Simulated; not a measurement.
The mean radii <r> (bohr) of the occupied orbitals of an atom or ion are listed with their occupations. Calculated with a radial shooting solver on a logarithmic mesh with Libxc functionals: scalar-relativistic Kohn-Sham, SCAN, spin-polarised, spherical densities, finite nucleus; meta-GGA in the generalised Kohn-Sham scheme; Fermi nuclear charge, rms radius of each element as measured or else 0.836 A^(1/3) + 0.57 fm.

orbital  occ.       <r>
1s up       1  0.009980
1s down     1  0.009980
2s up       1   0.04188
2s down     1   0.04188
2p up       3   0.04204
2p down     3   0.04204
3s up       1    0.1093
3s down     1    0.1093
3p up       3    0.1186
3p down     3    0.1186
3d up       5    0.1095
3d down     5    0.1095
4s up       1    0.2332
4s down     1    0.2332
4p up       3    0.2609
4p down     3    0.2609
4d up       5    0.2696
4d down     5    0.2696
4f up       7    0.2565
4f down     7    0.2565
5s down     1    0.4623
5s up       1    0.4623
5p down     3    0.5326
5p up       3    0.5326
5d down     5    0.6014
5d up       5    0.6014
6s down     1    0.9559
6s up       1    0.9544
5f up       7    0.7293
5f down     7    0.7294
6p down     3     1.203
6p up       3     1.203
7s up       1     2.589
6d up       5     1.870
6d down     5     1.837

Name the element and its charge. Open shells, if any, are filled with parallel spins first.

Answer. Z = 111, roentgenium, charge 0: Rg in [Rn] 5f14 6d10 7s1. The 1s radius gives Z: for a bare nucleus <r> = (2 gamma + 1)/(2Z) with gamma = sqrt(1 - (Z/c)^2), 0.009788 bohr for Z = 111, and screening makes it slightly larger (0.009980 here). The occupations add up to 111, and the charge is Z minus that.

The calculation behind this took 0.36 s of wall time on one thread (processor not recorded).
